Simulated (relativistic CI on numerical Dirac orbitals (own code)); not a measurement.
Calculated levels, Mt LXVIII

Calculated at this level of theory: Dirac-Coulomb-Breit CI, separate exchange-only KLI orbitals for each configuration, model QED, unscaled Slater integrals (own radial code, finite nucleus).

Configurations in the expansion (outside the closed core [Ar] 3d10): 4s2 4p6 4d6, 4s2 4p6 4d5 4f, 4s2 4p5 4d7, 4s2 4p5 4d6 4f, 4s 4p6 4d7, 4s 4p6 4d6 4f, 4s2 4p6 4d5 5s, 4s2 4p6 4d4 4f 5s, 4s2 4p6 4d5 5d, 4s2 4p6 4d5 6s, 4s 4p6 4d6 5s, 4p6 4d8, 4p5 4d9, 4p5 4d8 4f, 4s2 4p6 4d4 5s2, 4s2 4p6 4d3 4f 5s2, 4s2 4p5 4d4 4f 5s2, 4s 4p6 4d4 4f 5s2. Double excitations out of closed p, d and f shells are left out; levels of such configurations are missing from the list, as are those of other unlisted configurations, and high levels can miss mixing partners.

The lowest level is 4s2 4p6 4d6 3F_4, with 43 % of that term; Hund's rules for 4s2 4p6 4d6 give 5D with J = 4, of which the calculation keeps J, while another term leads.

| No. | Configuration | Term | J | E (eV) | % | Next component (%) | Lifetime (s) | jj configuration (%) |
| --- | --- | --- | --- | --- | --- | --- | --- | --- |
| 1 | 4s2 4p6 4d6 | 3F | 4 | 0.000 | 43 | 23 5D |  | 4d5/2^2 (99) |
| 2 | 4s2 4p6 4d6 | 3P | 2 | 5.985 | 35 | 23 3D | 3.43e+01 | 4d5/2^2 (99) |
| 3 | 4s2 4p6 4d6 | 3P | 0 | 21.501 | 59 | 31 1S | 7.54e-02 | 4d5/2^2 (99) |
| 4 | 4s2 4p6 4d6 | 5D | 3 | 130.069 | 52 | 30 3F | 3.58e-08 | 4d3/2^3 4d5/2^3 (99) |
| 5 | 4s2 4p6 4d6 | 5D | 4 | 130.115 | 46 | 23 3H | 4.15e-08 | 4d3/2^3 4d5/2^3 (99) |
| 6 | 4s2 4p6 4d6 | 5D | 1 | 133.987 | 39 | 31 3P | 3.05e-08 | 4d3/2^3 4d5/2^3 (99) |
| 7 | 4s2 4p6 4d6 | 3G | 5 | 135.838 | 63 | 37 3H | 1.90e-07 | 4d3/2^3 4d5/2^3 (99) |
| 8 | 4s2 4p6 4d6 | 3H | 6 | 135.855 | 62 | 38 1I | 1.68e-04 | 4d3/2^3 4d5/2^3 (99) |
| 9 | 4s2 4p6 4d6 | 3F | 2 | 141.473 | 46 | 27 3P | 6.73e-08 | 4d3/2^3 4d5/2^3 (99) |
| 10 | 4s2 4p6 4d6 | 3D | 3 | 142.671 | 34 | 24 3G | 1.21e-07 | 4d3/2^3 4d5/2^3 (99) |
| 11 | 4s2 4p6 4d6 | 3P | 0 | 148.294 | 52 | 42 1S | 5.28e-06 | 4d3/2^3 4d5/2^3 (98) |
| 12 | 4s2 4p6 4d6 | 3P | 1 | 153.153 | 76 | 19 3D | 8.41e-08 | 4d3/2^3 4d5/2^3 (99) |
| 13 | 4s2 4p6 4d6 | 1G | 4 | 153.192 | 51 | 25 3F | 2.60e-06 | 4d3/2^3 4d5/2^3 (99) |
| 14 | 4s2 4p6 4d6 | 3F | 3 | 153.921 | 59 | 35 1F | 1.78e-07 | 4d3/2^3 4d5/2^3 (99) |
| 15 | 4s2 4p6 4d6 | 1D | 2 | 154.490 | 31 | 25 3P | 5.05e-07 | 4d3/2^3 4d5/2^3 (99) |
| 16 | 4s2 4p6 4d6 | 5D | 2 | 264.104 | 66 | 20 3P | 1.82e-08 | 4d3/2^2 4d5/2^4 (99) |
| 17 | 4s2 4p6 4d6 | 5D | 0 | 266.078 | 67 | 30 1S | 1.62e-08 | 4d3/2^2 4d5/2^4 (99) |
| 18 | 4s2 4p6 4d6 | 3H | 4 | 267.966 | 41 | 32 3F | 2.40e-08 | 4d3/2^2 4d5/2^4 (99) |
| 19 | 4s2 4p6 4d6 | 5D | 3 | 269.713 | 38 | 19 3G | 2.47e-08 | 4d3/2^2 4d5/2^4 (99) |
| 20 | 4s2 4p6 4d6 | 3H | 5 | 271.089 | 63 | 37 3G | 3.93e-08 | 4d3/2^2 4d5/2^4 (99) |
| 21 | 4s2 4p6 4d6 | 1I | 6 | 273.370 | 62 | 38 3H | 7.06e-08 | 4d3/2^2 4d5/2^4 (99) |
| 22 | 4s2 4p6 4d6 | 3F | 3 | 276.410 | 44 | 33 3G | 3.54e-08 | 4d3/2^2 4d5/2^4 (99) |
| 23 | 4s2 4p6 4d6 | 3D | 1 | 276.808 | 51 | 37 3P | 2.88e-08 | 4d3/2^2 4d5/2^4 (99) |
| 24 | 4s2 4p6 4d6 | 1G | 4 | 278.729 | 47 | 41 3G | 5.10e-08 | 4d3/2^2 4d5/2^4 (99) |
| 25 | 4s2 4p6 4d6 | 3F | 2 | 279.920 | 35 | 30 3P | 4.46e-08 | 4d3/2^2 4d5/2^4 (99) |
| 26 | 4s2 4p6 4d6 | 3F | 2 | 289.099 | 61 | 24 3P | 2.83e-08 | 4d3/2^2 4d5/2^4 (99) |
| 27 | 4s2 4p6 4d6 | 3F | 4 | 291.959 | 62 | 33 1G | 4.76e-08 | 4d3/2^2 4d5/2^4 (99) |
| 28 | 4s2 4p6 4d6 | 1D | 2 | 303.730 | 70 | 13 3P | 5.74e-08 | 4d3/2^2 4d5/2^4 (99) |
| 29 | 4s2 4p6 4d6 | 1S | 0 | 317.498 | 76 | 23 3P | 4.57e-08 | 4d3/2^2 4d5/2^4 (99) |
| 30 | 4s2 4p6 4d5 4f | 3H° | 4 | 357.327 | 22 | 20 3G° | 5.77e-11 | 4d5/2 4f5/2 (99) |

Energies count from the lowest computed level; ° marks odd parity; lifetimes are radiative, by E1, M1, E2, M2, E3 decay to levels of this space only. Filled j subshells are mostly left out of the jj labels.

The mean weight of the leading LS term, summed over parents, in these 30 levels is 52 %, and that of the leading jj configuration (from the same eigenvectors) 99 %, so jj coupling describes them better and the LS labels are nominal.

At this charge energies of transitions that change n are usually good to better than 1 %, and those within a shell (Δn = 0) to a few per cent.

LS names give the leading component of a level, which can be under half, so a name can repeat, a term be missing and a line seem to break the LS rules.

The run behind this took 12 s on one thread of Arm Neoverse V1. The host was shared, so the time is rough.
